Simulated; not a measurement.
Coulomb parameter of the 6d shell of neutral rutherfordium in the model configuration [Rn] 5f14 6d0.5 7s2 7p1.5, as a second difference U = [E(n + 0.5) + E(n - 0.5) - 2 E(n)] / (0.5)^2 with all orbitals relaxed. "Bare": the charge of the atom changes with n. "Screened": the 7p shell takes up the change at fixed total charge, which measures U(6d,6d) + U(7p,7p) - 2 U(6d,7p). All-electron calculation, Dirac Kohn-Sham, PBEsol, spin-unpolarised, spherical densities, finite nucleus; open shells are shared between the two j in proportion to 2j + 1; Fermi nuclear charge, rms radius 5.95 fm (estimated from 0.836 A^(1/3) + 0.57 fm). Program: a radial shooting solver on a logarithmic mesh with Libxc functionals.

| case | configuration | E - E(n) (eV) |
|---|---|---|
| start | [Rn] 5f14 6d0.5 7s2 7p1.5 | 0.000 |
| bare +0.5 | [Rn] 5f14 6d1 7s2 7p1.5 | -1.709 |
| bare -0.5 | [Rn] 5f14 7s2 7p1.5 | 3.426 |
| screened +0.5 | [Rn] 5f14 6d1 7s2 7p1 | -1.080 |
| screened -0.5 | [Rn] 5f14 7s2 7p2 | 1.367 |

U(bare) = 6.868 eV, U(screened by 7p) = 1.144 eV. The step up makes a negative ion, whose loosely bound charge lowers the bare value.

Cost: 5 timed runs behind this took 0.2 to 0.22 s of wall time each (median 0.22 s), on one thread (processor not recorded).
